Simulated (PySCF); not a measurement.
CClF$_{2}$ (SMILES F[C](F)Cl), doublet, at a GFN2-xTB geometry; PySCF with DF-MP2/def2-SVP.

This input is right and runs as meant.

PySCF was given this input:
```python
from pyscf import gto, scf, mp

mol = gto.Mole()
mol.atom = '''
    F    -1.16369623   -0.98401620   -0.03710791
    C    -0.39262091    0.04552235    0.30919881
    F    -0.95807346    1.18192406   -0.09489239
    Cl    1.26186192   -0.12084146   -0.03924648
'''
mol.basis = 'def2-svp'
mol.spin = 1
mol.verbose = 3
mol.build()

mf = scf.UHF(mol)
mf = mf.density_fit(auxbasis='def2-universal-jkfit')
mf.kernel()

pt = mp.MP2(mf, frozen=8)
pt.kernel()
print('E(MP2) = %.10f' % pt.e_tot)
```

It converges to -696.45252 Eh.

Edit:
```diff
-pt = mp.MP2(mf, frozen=8)
-pt.kernel()
+pt = mp.MP2(mf)
+pt.kernel(8)
 print('E(MP2) = %.10f' % pt.e_tot)
```

**Question.** Predict the outcome of the edited job.

**Answer.** The core count was passed to kernel() in place of the constructor. The run ends without an error, but with the wrong result: -696.46791 Eh against -696.45252 Eh for the correct input (-9.65 kcal/mol). Signs: MP2 correlation energy -0.6246 Eh in place of -0.6092 Eh.

Edit:
```diff
 pt.kernel()
-print('E(MP2) = %.10f' % pt.e_tot)
+print('E(MP2) = %.10f' % pt.e_corr)
```

**Question.** What does the program do after this edit?

**Answer.** pt.e_corr was printed as the total energy. The run ends without an error and prints the correlation energy, -0.60923 Eh, under the name of the total, which is -696.45252 Eh.

Edit:
```diff
-pt = mp.MP2(mf, frozen=8)
+pt = mp.MP2(mf, frozen=[1, 2, 3, 4, 5, 6, 7, 8])
 pt.kernel()
```

**Question.** What happens when this is run?

**Answer.** The frozen orbitals were listed from 1, but PySCF counts from 0. The run ends without an error, but with the wrong result: -696.39707 Eh against -696.45252 Eh for the correct input (34.80 kcal/mol). Signs: MP2 correlation energy -0.5538 Eh in place of -0.6092 Eh.

Edit:
```diff
-pt = mp.MP2(mf, frozen=8)
+pt = mp.MP2(mf)
 pt.kernel()
+pt.frozen = 8
 print('E(MP2) = %.10f' % pt.e_tot)
```

**Question.** What does the program do after this edit?

**Answer.** frozen was set behind kernel(). The run ends without an error, but with the wrong result: -696.46791 Eh against -696.45252 Eh for the correct input (-9.65 kcal/mol). Signs: MP2 correlation energy -0.6246 Eh in place of -0.6092 Eh.
